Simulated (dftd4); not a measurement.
C2H6SZn (ethylzinc hydrosulfide, Zn(Et)(SH)) at the geometry of the source list. D4 takes no spin state: its energy and charges follow from the geometry, the total charge and the functional's damping parameters.

Here is a job for dftd4.
```
$ dftd4 mol.xyz --func b97d --charge 0 --json dftd4.json --noedisp --property

# file mol.xyz
10

Zn    -0.28680000     1.06210000     0.88790000
C      0.39060000    -0.73740000     0.17010000
C      0.37770000    -0.84950000    -1.35070000
H     -0.22960000    -1.52400000     0.59530000
H      1.40380000    -0.89250000     0.53560000
H      1.02120000    -0.10320000    -1.81150000
H     -0.62700000    -0.73380000    -1.75110000
H      0.74350000    -1.83450000    -1.64610000
S     -1.03710000     3.09090000     1.70860000
H     -1.75620000     2.52190000     2.66190000
```

Task: What does this run give for the dispersion energy, partial charges in atom order?

Result: 
The dispersion energy comes out as -16.67 kcal/mol. The partial charges in atom order is Zn1 0.45, C2 -0.31, C3 -0.26, H4 0.08, H5 0.08, H6 0.08, H7 0.08, H8 0.09, S9 -0.39, H10 0.09.
